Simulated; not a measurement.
Program: an electronic-structure code.

Input:

```yaml
crystal:
  periodic: [false, false, false]
  atoms:
    - { symbol: C, position_ang: [-0.885397, 0.38963, -0.297091] }
    - { symbol: Si, position_ang: [-0.30063, -1.416372, -0.287509] }
    - { symbol: S, position_ang: [1.701666, -1.197909, 0.518835] }
    - { symbol: Sn, position_ang: [0.980976, 1.158869, 0.515124] }
    - { symbol: H, position_ang: [-1.102171, 0.792041, -1.299111] }
    - { symbol: H, position_ang: [-1.743918, 0.595077, 0.361722] }
    - { symbol: H, position_ang: [-1.152223, -2.284705, 0.581616] }
    - { symbol: H, position_ang: [-0.281036, -2.014569, -1.657406] }
    - { symbol: H, position_ang: [0.924068, 1.810202, 2.100016] }
    - { symbol: H, position_ang: [-0.735397, 0.48963, -0.297091] }
basis:
  gaussian: { orbitals: def2-SVP }
hamiltonian:
  xc: r2scan
  dispersion: d4
neb:
  order_check: false
  images: 9
  f_tol: 0.05
  max_iterations: 8
  final_atoms:
    - { symbol: C, position_ang: [-1.02552027, 0.62761384, -0.26642083] }
    - { symbol: Si, position_ang: [-0.13923722, -0.97760731, -0.27376415] }
    - { symbol: S, position_ang: [2.00322696, -0.3932054, 0.07722382] }
    - { symbol: Sn, position_ang: [0.48972614, 1.85526928, 0.94595689] }
    - { symbol: H, position_ang: [-1.15347493, 1.07446359, -1.26501995] }
    - { symbol: H, position_ang: [-1.99914597, 0.58640883, 0.24808874] }
    - { symbol: H, position_ang: [-0.41984163, -1.84534871, 0.90179459] }
    - { symbol: H, position_ang: [-0.10665687, -1.80169021, -1.52335312] }
    - { symbol: H, position_ang: [0.20793106, 0.7746205, 2.34232336] }
    - { symbol: H, position_ang: [2.22609373, 0.0482756, -1.18382936] }
  initial_path: idpp
```

Command:

```bash
$ dft run input.yaml --threads 2 --pin off --max-ram 3072MiB --backend cpu --events-out ev --progress --plain --runs-dir out
```

Task: What happens when this is run, and what is wrong with the input?

Result: The last atom was typed 0.18 Å from the first. The program accepted the input, but its numbers aren't properties of this system. The calculation hadn't finished when its time ran out.

```
WARN: NEB end point (image 0): max|allowed force component| = 1.660e3 eV/Å (the criterion of neb.relax_end_points is 1.000e-2). That is over neb.f_tol: it is no minimum, so the barrier can be far off. Relax it first
NEB end point (image 10): max|allowed force component| = 1.205e-2 eV/Å (the criterion of neb.relax_end_points is 1.000e-2)
NEB iter   1: max|band force component| = 1.429e2 eV/Å  barrier→ = 0.0000 eV  barrier← = 231.9274 eV  Δτ_max = 0.2000 Å  (594 SCF iters)
NEB iter   2: max|band force component| = 1.161e1 eV/Å  barrier→ = 0.0000 eV  barrier← = 231.9274 eV  Δτ_max = 0.2000 Å  (319 SCF iters)
NEB iter   3: max|band force component| = 2.523e1 eV/Å  barrier→ = 0.0000 eV  barrier← = 231.9274 eV  Δτ_max = 0.1032 Å  (288 SCF iters)
Error: SIGTERM received: run cancelled behind 466 evaluations of the mean field
```

Run time: the r2SCAN-D4/def2-SVP path search behind this (10 atoms in its input) was stopped at its time limit after 90 s of wall time on 2 threads of Intel Xeon 6975P-C (Granite Rapids), with a peak memory of 0.26 GiB. The host was shared, so the time is rough. The program was a development build.
